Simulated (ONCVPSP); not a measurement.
## Plane-wave convergence, ONCV potential for Cf

ONCVPSP 4.0.1 input, shortened (lines: element, Z, core and valence counts, functional; n l f; lmax; l rc ep ncon nbas qcut; lloc lpopt rc5 dvloc0; l nproj debl; icmod fcfact rcfact), PBEsol, fully relativistic:

```
  Cf 98.00   13    3  -116133      upf
    1    0    2.00
    2    0    2.00
    2    1    6.00
    3    0    2.00
    3    1    6.00
    3    2   10.00
    4    0    2.00
    4    1    6.00
    4    2   10.00
    4    3   14.00
    5    0    2.00
    5    1    6.00
    5    2   10.00
    5    3   10.00
    6    0    2.00
    6    1    6.00
    3
    0    1.40    0.00    4    8    4.10
    1    2.10    0.00    3    7    7.80
    2    1.75    0.05    3    8    5.80
    3    1.45    0.00    4    9    9.50
    4    5    1.05    2.00
    0    2    2.00
    1    1    3.40
    2    2    0.50
    3    1    0.40
    3    3.00    1.00
```

Open shells are filled in proportion to 2j + 1.

In the s channel the program set the typed energies aside and used -2.586, 0.250 Ha.

**Question.** For each optimised wave give the share of its norm inside rc, the residual kinetic energy above qcut (Ha) and the cutoffs (Ha) for errors of 10, 1, 0.1 and 0.01 mHa per electron.

**Answer.**

```
               wave  norm inside rc  residual KE  10 mHa  1 mHa  0.1 mHa  0.01 mHa
                 6s           0.627      7.7e-02    44.8   85.4     98.5     153.1
      s projector 2           0.036      2.0e-02    10.2   29.9     79.5     122.9
           6p j=3/2           0.775      2.7e-08    13.2   18.1     21.6      24.6
           6p j=1/2           0.902      3.8e-08    12.5   18.1     21.7      24.8
d projector 1 j=5/2           0.086      5.8e-06     4.1    6.0     13.0      16.3
d projector 2 j=5/2           0.068      6.2e-05     4.3    6.1     13.5      95.7
d projector 1 j=3/2           0.216      9.6e-06     4.7    6.8     13.5      17.1
d projector 2 j=3/2           0.071      1.3e-04     4.7    6.5     23.4     107.8
           5f j=7/2           0.741      8.2e-04    38.0   44.4    146.8     176.5
           5f j=5/2           0.767      9.4e-04    38.3   44.8    149.7     179.1
```

The occupied waves need 85 Ha and 150 Ha for 1 and 0.1 mHa. Note: ghosts flagged at negative energy: s at -182.1 eV, p3/2 at -155.6 eV, p1/2 at -86.5 eV; GHOST(+) flagged for d5/2 at 62.2 eV, d3/2 at 70.1 eV. A true bound ghost makes a file unfit for plane-wave use. 1 of 4 tests not solved or not reliable.

The ONCVPSP run behind this took 7.8 s (wall time) on one thread (processor not recorded).
